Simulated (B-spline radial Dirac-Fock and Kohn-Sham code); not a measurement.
# Compton profile of Po²²⁺

System: polonium as Po²²⁺ in the configuration 1s2 2s2 2p6 3s2 3p6 3d10 4s2 4p6 4d10 4f14 5s2.

Model: the impulse approximation on relativistic Hartree-Fock (Dirac-Fock) wave functions, averaged over the configuration. Program: a radial finite-basis atomic code. pz is in atomic units of momentum; subshell profiles are per electron, for a selection of subshells; open shells are spread over both j values by their weights.

| pz | J total | J 2p3/2 | J 3s1/2 | J 4d3/2 | J 5s1/2 |
| --- | --- | --- | --- | --- | --- |
| 0 | 3.588 | 0.0169 | 0.0665 | 0.0675 | 0.250 |
| 0.2 | 3.580 | 0.0169 | 0.0665 | 0.0675 | 0.247 |
| 0.3 | 3.570 | 0.0169 | 0.0664 | 0.0675 | 0.242 |
| 0.4 | 3.556 | 0.0169 | 0.0663 | 0.0675 | 0.236 |
| 0.5 | 3.538 | 0.0169 | 0.0662 | 0.0675 | 0.229 |
| 0.6 | 3.518 | 0.0169 | 0.0660 | 0.0675 | 0.220 |
| 0.8 | 3.468 | 0.0169 | 0.0656 | 0.0675 | 0.200 |
| 1 | 3.411 | 0.0169 | 0.0651 | 0.0675 | 0.176 |
| 1.2 | 3.348 | 0.0169 | 0.0645 | 0.0675 | 0.151 |
| 1.4 | 3.283 | 0.0169 | 0.0638 | 0.0675 | 0.127 |
| 1.6 | 3.220 | 0.0169 | 0.0629 | 0.0674 | 0.104 |
| 1.8 | 3.159 | 0.0169 | 0.0620 | 0.0674 | 0.0842 |
| 2 | 3.102 | 0.0169 | 0.0610 | 0.0673 | 0.0676 |
| 2.5 | 2.976 | 0.0169 | 0.0581 | 0.0668 | 0.0414 |
| 3 | 2.865 | 0.0169 | 0.0548 | 0.0657 | 0.0322 |
| 4 | 2.615 | 0.0169 | 0.0472 | 0.0607 | 0.0305 |
| 5 | 2.289 | 0.0169 | 0.0391 | 0.0519 | 0.0227 |
| 7 | 1.607 | 0.0167 | 0.0240 | 0.0290 | 0.00582 |
| 10 | 0.9416 | 0.0163 | 0.0101 | 0.00758 | 0.00376 |
| 15 | 0.4635 | 0.0148 | 0.00513 | 0.00247 | 0.000849 |
| 20 | 0.2609 | 0.0123 | 0.00475 | 0.00214 | 0.000361 |
| 30 | 0.1024 | 0.00686 | 0.00156 | 0.000653 | 0.000173 |
| 40 | 0.04828 | 0.00327 | 0.000310 | 0.000153 | 3.13e-05 |
| 60 | 0.01563 | 0.000675 | 0.000160 | 1.11e-05 | 1.11e-05 |
| 100 | 0.003461 | 4.46e-05 | 6.66e-05 | < 1e-6 | 4.83e-06 |

J(0) = 3.588. The 5s1/2 subshell gives the largest part, 14 %.

Mean momentum ⟨p⟩ by subshell (a.u.): 1s1/2 94.3, 2s1/2 33.7, 2p1/2 44.0, 2p3/2 37.2, 3s1/2 16.9, 3p1/2 20.1, 3p3/2 18.1, 3d3/2 21.7, 3d5/2 21.1, 4s1/2 8.92, 4p1/2 10.0, 4p3/2 9.19, 4d3/2 10.3, 4d5/2 10.0, 4f5/2 10.8, 4f7/2 10.7, 5s1/2 4.83.

Values without a named source are computed, but for edge energies of neutral atoms, which are taken from tables.
